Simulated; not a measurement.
Born–Oppenheimer molecular dynamics of CH$_{3}$AlFO (7 atoms, charge -1, multiplicity 1). It starts from a relaxed structure.

All numbers below come from an electronic-structure code, UKS r2SCAN/6-31G.

```json
{
  "ensemble": "NVT, Nosé–Hoover chain",
  "time step": "0.5 fs",
  "steps asked": "144",
  "set temperature": "1000 K",
  "thermostat": "time constant 100 fs, chain length 3 (defaults)",
  "seed": "536374"
}
```

First frame:

```xyz
7
Properties=species:S:1:pos:R:3
C -0.265 0.846 -0.243
Al 0.397 -0.952 0.357
O 1.662 -1.356 1.401
F -0.625 -2.135 -0.441
H -1.130 0.742 -0.914
H -0.564 1.463 0.618
H 0.526 1.393 -0.778
```

Question: What does the run give?

Answer: The run went to its last step.

```
steps done                                               : 144
time covered                                             : 72 fs
mean temperature over the second half                    : 538 K
spread of the potential energy over the second half      : 16.3 meV per atom
mean potential energy of the second half above the start : 49.7 meV per atom
```

The conserved energy stayed within 0.37 meV per atom of its start (net change 0.26 meV per atom), so the integration is sound. The mean temperature of the second half is 46 % below the set value. A run of 0.072 ps of so small a system gives no equilibrium averages. Limits of this set-up: no polarisation functions, an anion without diffuse functions.

Question: What happens to the structure?

Answer: The same pairs are bonded in the first frame and the last. Pairs count as bonded within 1.25 times the sum of covalent radii (0.12 Å more for H–H). The details hang on the random start.

Question: How do temperature and energy run in time?

Answer: 
| time (fs) | T (K) | potential energy less start (eV) | conserved less start (meV/atom) |
| --- | --- | --- | --- |
| 0 | 1000 | 0.000 | 0.00 |
| 6 | 438 | 0.365 | 0.24 |
| 12 | 581 | 0.274 | 0.16 |
| 18 | 491 | 0.334 | 0.20 |
| 24 | 565 | 0.292 | 0.28 |
| 30 | 369 | 0.423 | 0.31 |
| 36 | 242 | 0.510 | 0.33 |
| 42 | 471 | 0.367 | 0.33 |
| 48 | 516 | 0.349 | 0.30 |
| 54 | 566 | 0.327 | 0.18 |
| 60 | 273 | 0.527 | 0.36 |
| 66 | 901 | 0.136 | 0.14 |
| 72 | 748 | 0.260 | 0.26 |

The run took 13 min on 1 thread of Arm Neoverse V1, with other jobs on the host, peak memory 0.15 GiB.
